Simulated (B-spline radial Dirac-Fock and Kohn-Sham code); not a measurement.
Binding energies of Db in different valence configurations

The computed values come from a B-spline atomic structure program: multi-electron Dirac-Fock with separately optimised hole states, Breit and Lamb-shift corrections added in first order. No correlation.

Reference: the tabulated ground configuration [Rn] 5f14 6d3 7s2, with 2p1/2 30872.1 eV, 3s 8461.8 eV, 3d5/2 5159.2 eV, 4f5/2 756.4 eV, 4f7/2 732.4 eV, 5p3/2 350.7 eV, Kα1 137333.8 eV, Kβ1 154530.8 eV, Lα1 18237.2 eV, Lβ2 22187.0 eV.

Shifts from the reference in eV.

```
        configuration  average energy  2p1/2     3s  3d5/2  4f5/2  4f7/2  5p3/2    Kα1    Kβ1    Lα1    Lβ2
    [Rn] 5f14 6d4 7s1           +3.11  -1.56  -1.58  -1.55  -1.54  -1.54  -1.57  +0.09  +0.07  -0.02  -0.04
[Rn] 5f14 6d2 7s2 7p1           +1.30  +3.55  +3.54  +3.53  +3.52  +3.52  +3.54  -0.10  -0.08  +0.03  +0.05
        [Rn] 5f14 6d5           +6.96  -2.84  -2.86  -2.82  -2.80  -2.80  -2.86  +0.21  +0.17  -0.04  -0.08
[Rn] 5f14 6d3 7s1 7p1           +3.90  +1.81  +1.78  +1.81  +1.81  +1.81  +1.81   0.00   0.00   0.00  -0.01
```
